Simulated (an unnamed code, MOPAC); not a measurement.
Species: selenium dioxide, SeO₂, charge 0, multiplicity 1. SMILES: O=[Se]=O
Geometry from a B3LYP-D3(BJ)/def2-TZVP (unnamed code) optimisation:
```xyz
3

O     -1.3669     0.5583    -0.0329
Se     0.0083    -0.2816     0.0062
O      1.3317     0.6385     0.0066
```

Wanted: vertical electron affinity to the doublet, in eV. Conventions: non-relativistic; 6-31G* and kin with 6d, 5d where marked; each state is the SCF solution reached for its charge and spin; no spin-orbit coupling; dispersion terms only where a functional's name holds one; UHF or UKS for open shells; PM7 with its own dispersion and hydrogen-bond terms. Ab initio and DFT rows: single points at B3LYP-D3(BJ) geometries (unnamed code). Semi-empirical rows: differences of heats of formation at the shared geometry for vertical values. Anions need diffuse functions, which STO-3G, LANL2DZ, def2-SVP, cc-pVDZ and Pople sets without + lack.

```tsv
species	coefficient	E at B3LYP/6-31G* (unnamed code), Eh	E at PBE0/def2-TZVPD (unnamed code), Eh	heat of formation at PM7 (MOPAC), kcal/mol
charge -1, doublet	-1	-2551.69530	-2551.62986	-70.39
charge 0, singlet	+1	-2551.65566	-2551.56133	-34.34
```

 1 Eh = 27.2114 eV and 1 eV = 23.0605 kcal/mol.

Problem. Compute it at each level from the table.

Solution. 
- B3LYP/6-31G*: the sum of coefficient times E is 0.03964 Eh, or 1.079 eV. Result: 1.08 eV.
- PBE0/def2-TZVPD: the sum of coefficient times E is 0.06853 Eh, or 1.865 eV. Result: 1.86 eV.
- PM7: the sum of coefficient times heat of formation is 36.05 kcal/mol, or 1.56 eV.
